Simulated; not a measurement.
Results of a calculation; reference values are marked as such.
Species: Lr38+. Configuration: [Kr] 4d10 4f14 5s2 5p3 (the NIST ground configuration).

Level of theory: scalar-relativistic Kohn-Sham, PBEsol, spin-polarised, spherical densities, finite nucleus; open shells are filled with parallel spins first (spin-orbit coupling, left out, can overturn this in heavy ions); Fermi nuclear charge, rms radius 5.95 fm (estimated from 0.836 A^(1/3) + 0.57 fm) (a radial shooting solver on a logarithmic mesh with Libxc functionals).

Energy parts (eV):
part                       energy
total                 -1000591.46
kinetic                1248094.63
electron-nucleus      -2510272.78
Hartree                 275738.54
exchange-correlation    -14151.85

Orbitals (lengths in bohr, moments of r in powers of bohr; <r^-3> diverges for s and p1/2):
orbital  occ.  eigenvalue (eV)  <r^-3>
1s up       1        -155012.4       -
1s down     1        -155010.9       -
2s up       1        -31378.17       -
2s down     1        -31377.36       -
2p up       3        -25130.85   78130
2p down     3        -25129.70   78130
3s up       1        -9133.771       -
3s down     1        -9132.845       -
3p up       3        -7439.766   19920
3p down     3        -7438.782   19910
3d up       5        -6225.829    1967
3d down     5        -6224.884    1967
4s up       1        -3358.095       -
4s down     1        -3356.611       -
4p up       3        -2800.128    5699
4p down     3        -2798.479    5703
4d up       5        -2333.244   530.3
4d down     5        -2331.377   531.2
4f up       7        -1876.863   125.7
4f down     7        -1875.014   126.0
5s up       1        -1631.929       -
5s down     1        -1623.091       -
5p up       3        -1422.895    1952
5p down     0        -1413.213    1959
5d up       0        -1231.034   181.5
5d down     0        -1221.451   181.4
5f up       0        -1044.097   41.35
5f down     0        -1034.997   41.25
6s up       0        -972.0344       -
6s down     0        -966.6932       -
6p up       0        -871.7644   920.3
6p down     0        -866.8361   918.7

The highest occupied level is 5p up at -1422.9 eV. Summed over all electrons, <r^2> = 4.873 bohr^2, which gives a Langevin (diamagnetic) susceptibility term of -3.86 x 10^-6 cm^3/mol.

Run time: the calculation behind this took 0.18 s of wall time on one thread (processor not recorded).
